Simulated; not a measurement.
Total energies of Rh(trop)3 (C₂₁H₁₅O₆Rh) from the program at r2SCAN0-D4/def2-TZVP, gas phase (1 Eh = 27.2114 eV = 2625.5 kJ/mol). The reference geometry is relaxed at r2SCAN-D4/def2-SVP.

| state | geometry | energy (Eh) |
| --- | --- | --- |
| charge 0 singlet | reference | -1370.85460 |
| charge 1 doublet | reference | -1370.59857 |
| charge -1 doublet | reference | -1370.88185 |
| charge 0 triplet | relaxed at r2SCAN-D4/def2-SVP | -1370.78956 |
| free Rh atom (quartet) | – | -110.48604 |
| free O atom (triplet) | – | -75.05636 |
| free C atom (triplet) | – | -37.83406 |
| free H atom (doublet) | – | -0.49987 |

In the def2 sets Rh takes a core potential; there is no spin–orbit coupling. Single mean-field runs in def2-TZVP are fitted with def2-universal-jkfit.

Question: Work out the vertical ionisation energy to the doublet.

Answer: E(charge 1 doublet) − E(charge 0 singlet) = -1370.59857 − (-1370.85460) = 0.25603 Eh = 6.97 eV. For comparison, −ε of the highest occupied level is 5.94 eV at this level, 1.03 eV less.

Question: Work out the vertical electron affinity, to the doublet.

Answer: E(charge 0 singlet) − E(charge -1 doublet) = -1370.85460 − (-1370.88185) = 0.02725 Eh = 0.74 eV. The basis lacks diffuse functions, which makes affinities too small.

Question: Give the fundamental gap IE − EA, the Mulliken electronegativity (IE + EA)/2 and the hardness (IE − EA)/2.

Answer: From the values in Eh: IE − EA = 0.25603 − 0.02725 = 0.22878 Eh = 6.23 eV; (IE + EA)/2 = 3.85 eV; (IE − EA)/2 = 3.11 eV. The HOMO–LUMO gap of the same run is 4.20 eV, 2.03 eV smaller than the fundamental gap.

Question: Which of the charge 0 states is lowest, and how far above it are the others?

Answer: The singlet. triplet: -1370.78956 − (-1370.85460) = 0.06504 Eh = 170.8 kJ/mol. A quintet, which d6 allows, wasn't run and may lie lower.

Question: What is the binding energy per atom against free atoms?

Answer: Atoms: 1 × (-110.48604) + 6 × (-75.05636) + 21 × (-37.83406) + 15 × (-0.49987) = -1362.83751 Eh. Binding: -1362.83751 − (-1370.85460) = 8.01709 Eh = 218.16 eV, or 5.07 eV for each of 43 atoms (no zero-point energy, no counterpoise term).

The restricted singlet is unstable towards broken spin symmetry in Hartree–Fock (as tested in another run); at r2SCAN0-D4/def2-TZVP this wasn't settled. At r2SCAN0-D4/def2-TZVP the highest occupied level of the charge -1 doublet lies above zero (up to 0.29 eV). By energy differences its removal costs 0.74 eV (vertical, to the charge 0 singlet, at r2SCAN0-D4/def2-TZVP); self-interaction error and the lack of diffuse functions both raise the level. At r2SCAN0-D4/def2-TZVP the charge 0 triplet is spin-contaminated (final ⟨S²⟩ up to 2.14, 2.00 for a pure state).

Run times: 4 timed runs behind this (r2SCAN0-D4/def2-TZVP single point; inputs of 43 atoms) took 13 s to 2.6 min of wall time each, on one NVIDIA H100 GPU, with 2 threads of AMD EPYC 7R13. Launch command: `dft run in.yaml --threads 2 --pin off --events-out ev --progress --plain --max-ram 22528MiB --backend cuda --devices 0, --max-vram 18GiB`. The hosts and some GPUs were shared, and the program was a development build.
